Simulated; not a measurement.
Here is a job for the program.
Input:
```yaml
crystal:
  periodic: [false, false, false]
  atoms:
    - {symbol: C, position_ang: [0.05090308, 0.60657921, 0.04088531]}
    - {symbol: N, position_ang: [0.00214245, -0.78641762, 0.06273665]}
    - {symbol: H, position_ang: [-0.95624751, 1.05804230, 0.01396982]}
    - {symbol: H, position_ang: [-0.49330169, -1.14841740, -0.75166274]}
    - {symbol: H, position_ang: [0.58554129, 0.96413175, 0.92219723]}
    - {symbol: H, position_ang: [0.54359232, 0.99169139, -0.86897269]}
basis:
  gaussian:
    orbitals: def2-SVPD
hamiltonian:
  xc: pbe0
magnetization: {spin_polarized: true, initial_magnetization: 1}
```

### Question
Predict the <S^2> from PBE0/def2-SVPD run with an electronic-structure code.

### Answer
0.754

### Question
What is the computed number of basis functions (PBE0/def2-SVPD)?

### Answer
72

### Question
Estimate the total energy that PBE0/def2-SVPD returns for this input.

### Answer
-95.0114 Eh
